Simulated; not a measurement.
Correlation energies from several functionals, in hartree. Species: Hg2+ [Xe] 4f14 5d10; Bh [Rn] 5f14 6d5 7s2; Xe3+ [Kr] 4d10 5s2 5p3; He [He]. All-electron calculation, non-relativistic Kohn-Sham, PBE, spin-polarised, spherical densities, point nucleus. Program: a radial shooting solver on a logarithmic mesh with Libxc functionals. Every spin shell is full or empty, so the densities are truly spherical. Functionals are evaluated on that one density, not self-consistently.

| functional | Hg2+ | Bh | Xe3+ | He |
|---|---|---|---|---|
| PW92 | -8.2430 | -11.543 | -5.0070 | -0.11173 |
| PZ | -8.2494 | -11.554 | -5.0038 | -0.11155 |
| Wigner | -4.2436 | -5.7123 | -2.6783 | -0.095548 |
| PBE | -4.8577 | -6.9788 | -2.7869 | -0.041064 |
| PBEsol | -5.4313 | -7.7625 | -3.1530 | -0.051601 |
| LYP | -4.2864 | -5.9078 | -2.6258 | -0.043690 |
| P86 | -5.4485 | -7.8097 | -3.1622 | -0.042972 |
| PW91 | -5.2103 | -7.4601 | -3.0163 | -0.044958 |
| AM05 | -7.7715 | -10.947 | -4.6734 | -0.097180 |
| OP (B88) | -4.2140 | -5.8187 | -2.5475 | -0.051122 |
| TPSS | -4.8553 | -6.9725 | -2.7874 | -0.042310 |
| SCAN | -4.8763 | -7.0509 | -2.7831 | -0.037704 |
| r2SCAN | -4.8896 | -7.0528 | -2.8008 | -0.037704 |
| B95 | -6.0274 | -8.7275 | -3.4290 | -0.041619 |

Time and hardware: 4 timed runs behind this took 0.09 to 0.4 s of wall time each, on one thread (processor not recorded).
